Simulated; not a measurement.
`CNC(O)F` + `[SiH3]S` → `OC(F)[SiH2]S` + CH₃NH₂  (formal exchange of groups at a C–N bond)

Calculated with an electronic-structure code (gas phase, PBE0-D4/def2-TZVP geometries, no zero-point term in ΔE). CCSD(T)/CBS adds triple-zeta CCSD(T) − MP2 to the extrapolated MP2 energy (def2 sets, frozen cores). DFT in def2-TZVPP. B3LYP here is the variant with VWN-RPA as its local correlation; programs differ in this. One conformer a species, not always the lowest.

`CNC(O)F`:

```xyz
11

C    -0.488    0.244   -1.218
N    -0.326   -0.642   -0.075
C     0.248   -0.073    1.080
O     1.569    0.282    0.879
F    -0.366    1.103    1.471
H    -1.213    1.046   -1.048
H     0.471    0.703   -1.458
H    -0.805   -0.345   -2.080
H    -1.186   -1.119    0.157
H     0.124   -0.769    1.920
H     1.973   -0.430    0.373
```

`[SiH3]S`:

```xyz
6

Si   -0.069   -0.259   -0.455
S     0.341   -0.023    1.629
H    -1.429    0.224   -0.803
H     0.028   -1.718   -0.698
H     0.923    0.461   -1.292
H     0.206    1.314    1.618
```

`OC(F)[SiH2]S`:

Cartesian coordinates in Å:
```
O 0.933 0.422 -1.514
C 0.741 -0.576 -0.594
F -0.164 -1.526 -1.089
Si 0.003 0.072 1.049
S -1.582 1.393 0.480
H 0.182 1.031 -1.468
H 1.697 -1.096 -0.480
H -0.469 -1.046 1.901
H 0.988 0.918 1.764
H -2.330 0.408 -0.049
```

CH₃NH₂:

Z-matrix (Å, degrees):
```
C
N 1 1.453
H 1 1.092 2 109.4
H 1 1.100 2 115.4 3 -121.6
H 1 1.092 2 109.4 3 116.8
H 2 1.012 1 110.6 3 62.6
H 2 1.012 1 110.6 3 -179.3
```

**Question.** Is it downhill or uphill in electronic energy at CCSD(T)/CBS, and by how much? (Best estimate.)

**Answer.** The program gave: Nearly level: ΔE = +2.8 kJ/mol.

**Question.** What do these levels give: PBE-D4, r2SCAN-D4, B3LYP-D4, ωB97M-V, r2SCAN, PBE0, B3LYP, CCSD/def2-TZVPP, CCSD(T)/def2-TZVPP, HF/def2-QZVPP, MP2/def2-QZVPP, HF/CBS(def2)? (Estimate.)

**Answer.** The calculation gave: PBE-D4 -5.6, r2SCAN-D4 3.0, B3LYP-D4 -0.3, ωB97M-V 3.5, r2SCAN 3.5, PBE0 4.0, B3LYP 3.0, CCSD/def2-TZVPP 10.6, CCSD(T)/def2-TZVPP 8.2, HF/def2-QZVPP 24.3, MP2/def2-QZVPP 3.4, HF/CBS(def2) 24.3 kJ/mol.

Largest T1 diagnostic among the species: 0.012.

From PBE to PBE0 (25 % exact exchange), in def2-TZVPP and without D4, ΔE moves by +7.7 kJ/mol. In def2-TZVPP, CCSD(T) changes the Hartree–Fock value by −16.5 kJ/mol (the triples alone add −2.4 kJ/mol) and MP2 changes it by −18.1 kJ/mol.

Wall times of runs on species here (6 to 11 atoms): PBE-D4/def2-TZVPP single point (4 runs), 1.1 to 2 s each on 2 to 4 threads; B3LYP-D4/def2-TZVPP single point (4 runs), 1.5 to 3.8 s each on 2 to 4 threads; B97M-V/def2-TZVPP single point (2 runs), 3.6 to 4.8 s each on 2 threads; wB97M-V/def2-TZVPP single point (4 runs), 4.1 to 9.5 s each on 2 to 4 threads; PBE0-D4/def2-TZVP relaxation (4 runs), 4.4 to 30 s each on 2 to 4 threads; CCSD(T)/def2-TZVPP single point (4 runs), 7 s to 2.1 min each on 2 to 4 threads. The processor was Arm Neoverse V2 (where recorded). Some hosts were shared, and the program was a development build.
